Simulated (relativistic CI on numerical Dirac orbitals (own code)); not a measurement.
## Radial parameters of Mt CII

Computed by Dirac-Coulomb-Breit CI, KLI orbitals optimised for each configuration, QED by a radiative potential, unscaled Slater integrals (own radial code, finite nucleus).

Slater integrals F^k, G^k are unscaled and averaged over j, outside the closed core 1s2; ζ comes from projecting the Hamiltonian with its Breit term on Σ l·s of the shell.

- 2s²2p⁴: F^2(2p,2p) = 2.1884e+06, ζ(2p) = 5.1454e+07 cm⁻¹; <r>(2p) = 0.04062, <r^2>(2p) = 0.002078 (bohr units).
- 2s2p⁵: G^1(2s,2p) = 2.536e+06, ζ(2p) = 5.1456e+07 cm⁻¹; <r>(2s) = 0.04167, <r^2>(2s) = 0.002131, <r>(2p) = 0.04064, <r^2>(2p) = 0.00208 (bohr units).
- 2s²2p³3s: F^2(2p,2p) = 2.1966e+06, ζ(2p) = 5.1849e+07, G^1(2p,3s) = 271720 cm⁻¹; <r>(2p) = 0.04047, <r^2>(2p) = 0.002063, <r>(3s) = 0.103, <r^2>(3s) = 0.01229 (bohr units).

Averages of the first 10 configurations, taken without configuration mixing, which lowers the lowest level and can move excited configurations by several eV; other configurations of the list can lie among them:

| Configuration | Parity | States | Average energy above the lowest level (eV) |
| --- | --- | --- | --- |
| 2s²2p⁴ | even | 15 | 6383.1 |
| 2s2p⁵ | odd | 12 | 13533.0 |
| 2p⁶ | even | 1 | 20792.7 |
| 2s²2p³3s | odd | 40 | 27558.1 |
| 2s²2p³3p | even | 120 | 29635.6 |
| 2s²2p³3d | odd | 200 | 31086.9 |
| 2p⁵3s | odd | 12 | 41897.0 |
| 2p⁵3p | even | 36 | 43947.0 |
| 2s2p⁴3s | even | 60 | 34672.4 |
| 2p⁵3d | odd | 60 | 45402.1 |

Cost: the run behind this took 0.68 s (wall time) on one thread (processor not recorded).
